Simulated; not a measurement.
The input (input.yaml):

```yaml
crystal:
  periodic: [false, false, false]
  atoms:
    - { symbol: "N", position_ang: [0.3914, -2.3454, -0.836] }
    - { symbol: Si, position_ang: [0.3967, -1.4693, 0.7328] }
    - { symbol: "N", position_ang: [-1.01188, -1.96741, 1.74042] }
    - { symbol: C, position_ang: [-1.2693, -3.21894, 2.17473] }
    - { symbol: O, position_ang: [-0.40088, -4.19172, 1.90962] }
    - { symbol: Al, position_ang: [-2.81519, -3.71823, 3.29793] }
    - { symbol: H, position_ang: [0.4744, -3.319, -0.6493] }
    - { symbol: H, position_ang: [1.2334, -1.9879, -1.3814] }
    - { symbol: H, position_ang: [1.63506, -1.72801, 1.50736] }
    - { symbol: H, position_ang: [0.33369, -0.01211, 0.44776] }
    - { symbol: H, position_ang: [-1.69853, -1.18423, 1.99657] }
    - { symbol: H, position_ang: [-3.87218, -2.55375, 3.65901] }
    - { symbol: H, position_ang: [-3.0235, -5.26087, 3.83314] }
basis:
  gaussian: { orbitals: "6-31G*" }
hamiltonian:
  xc: pbe0
relax:
  f_tol: 0.015
  max_steps: 40
```

Launched with:

```bash
$ dft run input.yaml --threads 2 --pin off --max-ram 3072MiB --backend cpu --events-out ev --progress --plain --runs-dir out
```

Hardware: 2 threads of Arm Neoverse V1, on a shared host.

Problem. Roughly how long does this run take, and how much memory?

Solution. 3.2 min, with a peak of 0.27 GiB, for 40 ionic steps.
